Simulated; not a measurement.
Values are calculated unless marked as measured or tabulated.
Mn III, 23 electrons, occupied as [Ar] 3d5. Level of theory: non-relativistic Kohn-Sham, r2SCAN, spin-polarised, spherical densities, point nucleus; open shells are filled with parallel spins first; meta-GGA in the generalised Kohn-Sham scheme (a radial shooting solver on a logarithmic mesh with Libxc functionals).

Local quantities along the radius. ELF = 1/(1 + alpha^2) is the electron localisation function; alpha = (tau - tau_W)/tau_unif compares the Pauli kinetic energy density with that of the uniform gas (summed over spins); r v_xc is r times the local exchange-correlation potential of spin up (hartree bohr, multiplicative part alone).

| r (bohr) | ELF | alpha | r v_xc |
|---|---|---|---|
| 0.002911 | 1.000 | 0.01501 | -0.1025 |
| 0.003731 | 1.000 | 0.01586 | -0.1213 |
| 0.004743 | 1.000 | 0.01698 | -0.1439 |
| 0.006078 | 1.000 | 0.01858 | -0.1724 |
| 0.007726 | 1.000 | 0.02077 | -0.2059 |
| 0.009901 | 0.999 | 0.02407 | -0.2473 |
| 0.01269 | 0.999 | 0.02909 | -0.2960 |
| 0.01613 | 0.999 | 0.03679 | -0.3499 |
| 0.02067 | 0.997 | 0.05016 | -0.4118 |
| 0.02628 | 0.995 | 0.07348 | -0.4763 |
| 0.03367 | 0.986 | 0.1209 | -0.5461 |
| 0.04315 | 0.952 | 0.2243 | -0.6201 |
| 0.05485 | 0.830 | 0.4523 | -0.6723 |
| 0.07029 | 0.525 | 0.9507 | -0.5627 |
| 0.08936 | 0.294 | 1.550 | -0.5750 |
| 0.1145 | 0.322 | 1.453 | -0.6813 |
| 0.1467 | 0.578 | 0.8549 | -0.8840 |
| 0.1865 | 0.782 | 0.5273 | -0.9963 |
| 0.239 | 0.828 | 0.4566 | -1.055 |
| 0.3039 | 0.670 | 0.7014 | -0.9826 |
| 0.3894 | 0.235 | 1.806 | -0.8046 |
| 0.499 | 0.220 | 1.883 | -0.8383 |
| 0.6344 | 0.623 | 0.7771 | -1.235 |
| 0.8129 | 0.798 | 0.5029 | -1.333 |
| 1.033 | 0.771 | 0.5455 | -1.313 |
| 1.324 | 0.600 | 0.8169 | -1.149 |
| 1.697 | 0.314 | 1.478 | -0.8134 |
| 2.157 | 0.114 | 2.786 | -0.5651 |
| 2.765 | 0.030 | 5.702 | -0.4200 |
| 3.514 | 0.005 | 14.09 | -0.2748 |
| 4.504 | 0.000 | 52.39 | -0.1358 |

On this mesh the ELF has minima near r = 0.10, 0.44 bohr, which separate the shells, and maxima near 0.24 (0.83), 0.92 (0.80).

Timing: the run behind this took 0.11 s of wall time on one thread of AMD EPYC 7R43. The host was shared with other jobs, which can slow a run.
